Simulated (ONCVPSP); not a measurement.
## Cutoff test, Er (Z = 68), ONCV

Er (Z = 68), optimised norm-conserving Vanderbilt (ONCV), made with ONCVPSP 4.0.1 (LDA (Perdew-Wang 92), fully relativistic). Core [Kr] 4d10, reference 4f12 5s2 5p6 6s0.5 (charge +1.5). Waves: 5s+6s: rc 1.95 bohr, ncon 3, nbas 8, qcut 6.5 1/bohr, 2 projectors; 5p: rc 1.70 bohr, ncon 4, nbas 8, qcut 5 1/bohr, 2 projectors, debl 2.9 Ha; d scattering state at 0.18 Ha: rc 2.00 bohr, ncon 3, nbas 8, qcut 4.5 1/bohr, 1 projector; 4f: rc 0.80 bohr, ncon 5, nbas 10, qcut 19.3 1/bohr, 2 projectors, debl 3.1 Ha. Local part: polynomial inside 0.60 bohr (lpopt 5, dvloc0 6 Ha). Core correction: Teter function, fcfact 6, rcfact 1.1.

Open shells are filled in proportion to 2j + 1.

In the d channel the program set the typed energies aside and used 0.050 Ha (j = l + 1/2; the other j can differ).

Problem. For each optimised wave give the share of its norm inside rc, the residual kinetic energy above qcut (Ha) and the cutoffs (Ha) for errors of 10, 1, 0.1 and 0.01 mHa per electron.

Solution.

| wave | norm inside rc | residual KE | 10 mHa | 1 mHa | 0.1 mHa | 0.01 mHa |
| --- | --- | --- | --- | --- | --- | --- |
| 5s | 0.936 | 7.3e-07 | 10.2 | 13.8 | 16.4 | 18.7 |
| 6s | 0.069 | 6.1e-07 | 7.8 | 12.8 | 15.9 | 18.4 |
| 5p j=3/2 | 0.675 | 1.5e-03 | 5.6 | 16.2 | 65.5 | 76.9 |
| p projector 2 j=3/2 | 0.065 | 1.9e-03 | 6.5 | 14.6 | 46.8 | 82.9 |
| 5p j=1/2 | 0.751 | 8.9e-04 | 6.6 | 10.4 | 63.4 | 75.8 |
| p projector 2 j=1/2 | 0.069 | 1.4e-03 | 6.9 | 14.0 | 49.5 | 86.5 |
| d projector 1 j=5/2 | 0.145 | 1.9e-04 | 6.1 | 8.5 | 11.8 | 55.8 |
| d projector 1 j=3/2 | 0.392 | 4.0e-04 | 6.8 | 9.2 | 17.4 | 62.8 |
| 4f j=7/2 | 0.595 | 7.5e-04 | 159.3 | 182.0 | 581.2 | 762.7 |
| f projector 2 j=7/2 | 0.036 | 1.5e-04 | 139.4 | 167.7 | 192.1 | 359.8 |
| 4f j=5/2 | 0.609 | 7.9e-04 | 160.0 | 182.8 | 582.7 | 696.3 |
| f projector 2 j=5/2 | 0.035 | 1.6e-04 | 139.8 | 168.0 | 192.9 | 363.0 |

The occupied waves need 183 Ha and 583 Ha for 1 and 0.1 mHa. Note: ghosts flagged at negative energy: s at -769.0 eV, p3/2 at -258.9 eV, d5/2 at -49.5 eV, p1/2 at -216.6 eV, d3/2 at -51.1 eV; GHOST(+) flagged for s at 111.2 eV. A true bound ghost makes a file unfit for plane-wave use. Tests left out (the all-electron energies of this program are off by 10 to 40 meV for near-neutral 4f atoms).

Run time: the ONCVPSP run behind this took 8.1 s on one thread (processor not recorded).
